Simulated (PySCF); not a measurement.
[W(NCS)(CO)5]-, C6NO5SW (charge -1 and singlet state).
Bonds: W1–N2, W1–C5, W1–C7, W1–C9, W1–C11, W1–C13, N2–C3, C3–S4, C5–O6, C7–O8, C9–O10, C11–O12, C13–O14.

Computed, not measured: PySCF 2.14.0, PBE0-D3(BJ)/def2-SVP geometry optimisation, gas phase, def2 core potentials past Kr.

(1) How far are the bound atoms from W1?

(2) List the angles at W1.

(3) What is the shape at W1?

(4) What are the other bond lengths?

(5) Give some angles away from the centre.

(6) What are the rotational constants (commonest isotopes, rigid rotor)?

Results:

(1) 6 atoms: C5 1.995 Å, C11 2.061 Å, C7 2.061 Å, C13 2.061 Å, C9 2.061 Å, N2 2.174 Å. The nearest atom not counted as bound is O6, at 3.16 Å.

(2) 
| angle | degrees | distance of the outer atoms (Å) |
| --- | --- | --- |
| N2–W1–C5 | 179.8 | 4.17 |
| C11–W1–C13 | 178.7 | 4.12 |
| C7–W1–C9 | 178.4 | 4.12 |
| N2–W1–C7 | 90.9 | 3.02 |
| N2–W1–C11 | 90.7 | 3.01 |
| N2–W1–C9 | 90.7 | 3.01 |
| N2–W1–C13 | 90.6 | 3.01 |
| C7–W1–C11 | 90.0 | 2.92 |
| C9–W1–C13 | 90.0 | 2.92 |
| C9–W1–C11 | 90.0 | 2.91 |
| C7–W1–C13 | 89.9 | 2.91 |
| C5–W1–C11 | 89.4 | 2.85 |
| C5–W1–C13 | 89.2 | 2.85 |
| C5–W1–C9 | 89.2 | 2.85 |
| C5–W1–C7 | 89.2 | 2.85 |

(3) Octahedral: the three widest angles are 179.8°, 178.7° and 178.4°, the others run from 89.2° to 90.9°. The W–C distances aren't all alike: 1.995 to 2.061 Å.

(4) N2–C3 1.180 Å; C3–S4 1.622 Å; C5–O6 1.162 Å; C7–O8 and 3 like bonds 1.150 Å.

(5) W1–N2–C3 179.5°, N2–C3–S4 180.0°, W1–C5–O6 179.8°, W1–C7–O8 177.0°.

(6) A = 586.0, B = 321.0, C = 320.8 MHz: a prolate symmetric top.

Point group: C4v (tolerance 0.08 Å). Charge -1, singlet. The geometry's basis has no diffuse functions, a weakness for an anion. PBE0-D3(BJ)/def2-SVP frequencies: not computed here.

Time and hardware: the PBE0-D3(BJ)/def2-SVP geometry optimisation behind this (14 atoms in its input) took 5 min (wall time) on one thread of Arm Neoverse V2, with a peak memory of 1.4 GiB. The host was shared, so the time is rough.
